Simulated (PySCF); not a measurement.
PySCF input (TPSSh/def2-TZVPD):

```python
from pyscf import gto, scf, dft

mol = gto.M(
    atom='''
    F    -1.44582293    1.03375648   -0.91363369
    C    -1.00411506   -0.01607050   -0.20790276
    F    -1.43375910   -1.13642610   -0.80414766
    F    -1.59246985    0.04201910    1.00835145
    C     0.49553657   -0.00279148   -0.10993266
    Cl    1.28166522   -1.44451023    0.31773251
    Cl    1.26538995    1.48327650    0.17002524
    ''',
    basis='def2-tzvpd',
    charge=0,
    spin=1,
    verbose=4,
)

mf = dft.UKS(mol, xc='tpssh').density_fit(auxbasis='def2-universal-jkfit')
mf.grids.level = 3
mf.conv_tol = 1e-9
mf.max_cycle = 100
mf.max_memory = 1500
mf.kernel()
if not mf.converged:
    mf = mf.newton()
    mf.kernel(mf.make_rdm1())
for _ in range(2):
    mo, _, stable, _ = mf.stability(return_status=True)
    if stable:
        break
    mf.kernel(mf.make_rdm1(mo, mf.mo_occ))
mf.analyze()
```

Output:

```
PySCF version 2.14.0

[INPUT] verbose = 4
[INPUT] num. atoms = 7
[INPUT] num. electrons = 73
[INPUT] charge = 0
[INPUT] spin (= nelec alpha-beta = 2S) = 1
[INPUT] symmetry False subgroup None
[INPUT] Mole.unit = angstrom
[INPUT] Symbol           X                Y                Z      unit          X                Y                Z       unit  Magmom
[INPUT]  1 F     -1.445822930000   1.033756480000  -0.913633690000 AA   -2.732209362316   1.953516626694  -1.726517452276 Bohr   0.0
[INPUT]  2 C     -1.004115060000  -0.016070500000  -0.207902760000 AA   -1.897502460951  -0.030368843685  -0.392879276941 Bohr   0.0
[INPUT]  3 F     -1.433759100000  -1.136426100000  -0.804147660000 AA   -2.709412027603  -2.147534089808  -1.519618841110 Bohr   0.0
[INPUT]  4 F     -1.592469850000   0.042019100000   1.008351450000 AA   -3.009331878127   0.079404591001   1.905508077808 Bohr   0.0
[INPUT]  5 C      0.495536570000  -0.002791480000  -0.109932660000 AA    0.936428402006  -0.005275132682  -0.207742619545 Bohr   0.0
[INPUT]  6 Cl     1.281665220000  -1.444510230000   0.317732510000 AA    2.421996249180  -2.729728718832   0.600427424771 Bohr   0.0
[INPUT]  7 Cl     1.265389950000   1.483276500000   0.170025240000 AA    2.391240446277   2.802986352003   0.321301137863 Bohr   0.0

nuclear repulsion = 472.711337438074
number of shells = 100
number of NR pGTOs = 413
number of NR cGTOs = 286
basis = def2-tzvpd
ecp = {}

******** <class 'pyscf.df.df_jk.DFUKS'> ********
method = DFUKS
initial guess = minao
damping factor = 0
level_shift factor = 0
DIIS = <class 'pyscf.scf.diis.CDIIS'>
diis_start_cycle = 1
diis_space = 8
diis_damp = 0
SCF conv_tol = 1e-09
SCF conv_tol_grad = None
SCF max_cycles = 100
direct_scf = False
number electrons alpha = 37  beta = 36
XC library pyscf.dft.libxc version 7.1.2
    S. Lehtola, C. Steigemann, M. J. T. Oliveira, and M. A. L. Marques,  SoftwareX 7, 1–5 (2018)
XC functionals = tpssh
    V. N. Staroverov, G. E. Scuseria, J. Tao, and J. P. Perdew,  J. Chem. Phys. 119, 12129 (2003)
radial grids:
    Treutler-Ahlrichs [JCP 102, 346 (1995); DOI:10.1063/1.469408] (M4) radial grids

becke partition: Becke, JCP 88, 2547 (1988); DOI:10.1063/1.454033
pruning grids: <function nwchem_prune>
grids dens level: 3
symmetrized grids: False
atomic radii adjust function: <function treutler_atomic_radii_adjust>
small_rho_cutoff = 0
Set gradient conv threshold to 3.16228e-05
tot grids = 108784
******** <class 'pyscf.df.df.DF'> ********
auxbasis = def2-universal-jkfit
init E= -1297.33187753297
  alpha nocc = 37  HOMO = -0.173747267540058  LUMO = -0.044214841733681
  beta  nocc = 36  HOMO = -0.340311694389034  LUMO = -0.173747267540051

[...]
  beta  nocc = 36  HOMO = -0.331765680827948  LUMO = -0.131989107850458
  HOMO = -0.236754050539  LUMO = -0.13198910785  gap/eV = 2.85080
Extra cycle  E= -1296.30446802929  delta_E= 9.85e-11  |g|= 2.26e-05  |ddm|= 2.88e-05
converged SCF energy = -1296.30446802929  <S^2> = 0.75570293  2S+1 = 2.0056948
uhf_internal: lowest eigs of H = [0.30388163 0.33607406 0.3666268 ]
<class 'pyscf.df.df_jk.DFUKS'> wavefunction is stable in the internal stability analysis
**** SCF Summaries ****
Total Energy =                       -1296.304468029290547
Nuclear Repulsion Energy =             472.711337438074395
One-electron Energy =                -2731.955522257148004
Two-electron Energy =                  962.939716789783006
Two-electron Coulomb Energy =         1061.742116333411559
DFT Exchange-Correlation Energy =      -98.802399543628567
HOMO-LUMO gap [eV] =                     2.850799296850790
**** MO energy ****
                             alpha | beta                alpha | beta
MO #1   energy= -101.429559922943  | -101.428736312742  occ= 1 | 1
MO #2   energy= -101.429558581376  | -101.428734906072  occ= 1 | 1
MO #3   energy= -24.6516190635437  | -24.651457152577   occ= 1 | 1
MO #4   energy= -24.6516145139796  | -24.6514525250446  occ= 1 | 1
MO #5   energy= -24.646408743808   | -24.6450824047457  occ= 1 | 1
MO #6   energy= -10.3897856885078  | -10.3901960266763  occ= 1 | 1
MO #7   energy= -10.2651873334913  | -10.2503631898499  occ= 1 | 1
MO #8   energy= -9.43012540768342  | -9.42943337827441  occ= 1 | 1
MO #9   energy= -9.4301232497169   | -9.42943091965244  occ= 1 | 1
MO #10  energy= -7.17819090569321  | -7.17810680685019  occ= 1 | 1
MO #11  energy= -7.17818503829591  | -7.17810098012938  occ= 1 | 1
MO #12  energy= -7.17021336955655  | -7.16763452609336  occ= 1 | 1
MO #13  energy= -7.17021200583774  | -7.16763080987193  occ= 1 | 1
MO #14  energy= -7.16804649096661  | -7.16749019220942  occ= 1 | 1
MO #15  energy= -7.16804261244102  | -7.16748840388769  occ= 1 | 1
MO #16  energy= -1.30702979350132  | -1.30609273337327  occ= 1 | 1
MO #17  energy= -1.22285557979337  | -1.22249166727769  occ= 1 | 1
MO #18  energy= -1.21688208098676  | -1.2147972021903   occ= 1 | 1
MO #19  energy= -0.935188162235661 | -0.923118095667057 occ= 1 | 1
MO #20  energy= -0.854731967337848 | -0.850728581653406 occ= 1 | 1
MO #21  energy= -0.747671780054119 | -0.740175528203402 occ= 1 | 1
MO #22  energy= -0.644069754857865 | -0.63566712019582  occ= 1 | 1
MO #23  energy= -0.591890279337367 | -0.591128206734986 occ= 1 | 1
MO #24  energy= -0.590344938191499 | -0.586169095650365 occ= 1 | 1
MO #25  energy= -0.551414261818914 | -0.541467276040492 occ= 1 | 1
MO #26  energy= -0.484743795514146 | -0.478930475731639 occ= 1 | 1
MO #27  energy= -0.466151966748528 | -0.462186254651192 occ= 1 | 1
MO #28  energy= -0.459907579728435 | -0.458362811630016 occ= 1 | 1
MO #29  energy= -0.442653682487554 | -0.429165125752599 occ= 1 | 1
MO #30  energy= -0.424439600428365 | -0.424083284185936 occ= 1 | 1
MO #31  energy= -0.422100980748228 | -0.417293556731861 occ= 1 | 1
MO #32  energy= -0.410255875356722 | -0.403231198442342 occ= 1 | 1
MO #33  energy= -0.404112564997358 | -0.389910173826129 occ= 1 | 1
MO #34  energy= -0.355557711921631 | -0.34891836572647  occ= 1 | 1
MO #35  energy= -0.350746729353173 | -0.34228033303164  occ= 1 | 1
MO #36  energy= -0.333458528105671 | -0.331765680827948 occ= 1 | 1
MO #37  energy= -0.236754050538622 | -0.131989107850458 occ= 1 | 0
MO #38  energy= -0.0455389950778982 | -0.0288562493944795 occ= 0 | 0
MO #39  energy= -0.00914818170260397 | -0.0012166287814273 occ= 0 | 0
MO #40  energy= 0.00227180481801383 | 0.00420125322978835 occ= 0 | 0
MO #41  energy= 0.0290780926994657 | 0.0300024392367458 occ= 0 | 0
MO #42  energy= 0.0332364241453085 | 0.0361400372651294 occ= 0 | 0
MO #43  energy= 0.0343160291572666 | 0.037064673915164  occ= 0 | 0
MO #44  energy= 0.0590321800162938 | 0.0601651109350687 occ= 0 | 0
MO #45  energy= 0.0596723606447411 | 0.0644325448392348 occ= 0 | 0
MO #46  energy= 0.0639232614678255 | 0.0662678213237951 occ= 0 | 0
MO #47  energy= 0.0667859500324248 | 0.0680962156204138 occ= 0 | 0
MO #48  energy= 0.0732408739751562 | 0.0766897279816683 occ= 0 | 0
MO #49  energy= 0.103120924417965  | 0.104751782263327  occ= 0 | 0
MO #50  energy= 0.108679146752956  | 0.110145213864269  occ= 0 | 0
MO #51  energy= 0.114275242323335  | 0.120606829481132  occ= 0 | 0
MO #52  energy= 0.122185673841721  | 0.123603882435501  occ= 0 | 0
MO #53  energy= 0.127402237628378  | 0.129169552752693  occ= 0 | 0
MO #54  energy= 0.129177459225293  | 0.130361267015598  occ= 0 | 0
MO #55  energy= 0.140013483264217  | 0.142545655160363  occ= 0 | 0
MO #56  energy= 0.146158700542318  | 0.151356232534924  occ= 0 | 0
MO #57  energy= 0.149545856747594  | 0.15370537907842   occ= 0 | 0
MO #58  energy= 0.162130990043589  | 0.164307457507225  occ= 0 | 0
MO #59  energy= 0.16820983333329   | 0.174154235235289  occ= 0 | 0
MO #60  energy= 0.173023518745227  | 0.174593247099745  occ= 0 | 0
MO #61  energy= 0.17956109620369   | 0.180848169284703  occ= 0 | 0
MO #62  energy= 0.193203869333871  | 0.1945510151901    occ= 0 | 0
MO #63  energy= 0.198264105005024  | 0.202774241733294  occ= 0 | 0
MO #64  energy= 0.207767928806833  | 0.211269098859211  occ= 0 | 0
MO #65  energy= 0.217897097704874  | 0.221546119215513  occ= 0 | 0
MO #66  energy= 0.23577290873893   | 0.24143527800639   occ= 0 | 0
MO #67  energy= 0.238027968020229  | 0.244649429485794  occ= 0 | 0
MO #68  energy= 0.243144869409204  | 0.245971347917324  occ= 0 | 0
MO #69  energy= 0.250765072244068  | 0.25236511513735   occ= 0 | 0
MO #70  energy= 0.264553463714501  | 0.268020815949998  occ= 0 | 0
MO #71  energy= 0.269268986453341  | 0.272316972391635  occ= 0 | 0
MO #72  energy= 0.273484722481801  | 0.283854377301331  occ= 0 | 0
MO #73  energy= 0.286631282130148  | 0.289844013179145  occ= 0 | 0
MO #74  energy= 0.289033103958621  | 0.292383059791662  occ= 0 | 0
MO #75  energy= 0.306265735496156  | 0.311443919832326  occ= 0 | 0
MO #76  energy= 0.314364534232609  | 0.31771685405441   occ= 0 | 0
MO #77  energy= 0.324835038804603  | 0.327924921624855  occ= 0 | 0
MO #78  energy= 0.326460274678243  | 0.328829820164302  occ= 0 | 0
MO #79  energy= 0.339521200947074  | 0.344497066101962  occ= 0 | 0
MO #80  energy= 0.348461207878491  | 0.354376170296881  occ= 0 | 0
MO #81  energy= 0.385126914221427  | 0.386229569199387  occ= 0 | 0
MO #82  energy= 0.389054359471203  | 0.391477647358488  occ= 0 | 0
MO #83  energy= 0.397390676361422  | 0.401693869832581  occ= 0 | 0
MO #84  energy= 0.400756459718384  | 0.401744754656816  occ= 0 | 0
MO #85  energy= 0.43177946275827   | 0.434017630299478  occ= 0 | 0
MO #86  energy= 0.441948227997359  | 0.444222873515199  occ= 0 | 0
MO #87  energy= 0.452966681567624  | 0.456817387213623  occ= 0 | 0
MO #88  energy= 0.464908322876782  | 0.470297413398396  occ= 0 | 0
MO #89  energy= 0.469102344169714  | 0.471722984871787  occ= 0 | 0
MO #90  energy= 0.490609678165404  | 0.499742262583902  occ= 0 | 0
MO #91  energy= 0.52475422154432   | 0.528735464359788  occ= 0 | 0
MO #92  energy= 0.528672011484008  | 0.529828001469328  occ= 0 | 0
MO #93  energy= 0.538295065965374  | 0.542920331742666  occ= 0 | 0
MO #94  energy= 0.541380943755214  | 0.544095963214411  occ= 0 | 0
MO #95  energy= 0.549585427954422  | 0.561595090215258  occ= 0 | 0
MO #96  energy= 0.558839809856046  | 0.56212742301862   occ= 0 | 0
MO #97  energy= 0.570855148279629  | 0.575470272893335  occ= 0 | 0
MO #98  energy= 0.574437163719249  | 0.577516841326887  occ= 0 | 0
MO #99  energy= 0.585361070700761  | 0.589094329646874  occ= 0 | 0
MO #100 energy= 0.587259958365483  | 0.590377649433325  occ= 0 | 0
MO #101 energy= 0.59872161300347   | 0.600880646467974  occ= 0 | 0
MO #102 energy= 0.603787052316854  | 0.604506386481066  occ= 0 | 0
MO #103 energy= 0.610337000917812  | 0.619333262960372  occ= 0 | 0
MO #104 energy= 0.624451149681375  | 0.625013209434704  occ= 0 | 0
[...]
```

It need not be the lowest isomer of its formula.
